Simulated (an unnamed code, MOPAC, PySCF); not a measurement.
Complex: H2O (SMILES O) (first 3 atoms) with C3H6O (SMILES CC(C)=O); geometry from B3LYP-D3(BJ)/def2-TZVP, rigid monomers moved along the line of their centres of mass till H2···O7 is 3.38 Å.
(charge 0, multiplicity 1):
```tsv
atom	x (Å)	y (Å)	z (Å)
O	-0.7171	0.5854	0.4508
H	-0.6253	-0.0665	1.1680
H	-0.5881	0.0952	-0.3662
C	0.7032	0.9743	4.9801
C	0.5423	-0.5150	5.1484
C	0.8999	-1.0920	6.4953
O	0.1385	-1.2280	4.2512
H	1.6482	1.3114	5.4107
H	0.6356	1.2576	3.9323
H	-0.0948	1.4752	5.5366
H	0.5962	-2.1344	6.5534
H	1.9814	-1.0204	6.6410
H	0.4339	-0.5157	7.2974
```

Interaction energies are E(AB) − E(A) − E(B) at the monomers' geometry in the complex; basis-set methods are counterpoise corrected.

The state that AM1, PM6 reach isn't checked.

The values were computed with the unnamed code (Gaussian basis) for Hartree–Fock, density functionals and correlated methods; MOPAC for AM1, PM6 (differences of heats of formation); PySCF for the dispersion terms. Values without a source in brackets are computed.

Task: One of these levels gives -69.6 meV for the interaction energy. Which?
A) PM6
B) AM1
C) B3LYP-D3(BJ)/def2-TZVPPD

Result: A, PM6. The others give -42.6 (AM1), -85.4 (B3LYP-D3(BJ)/def2-TZVPPD)

The unnamed code is an electronic-structure program.
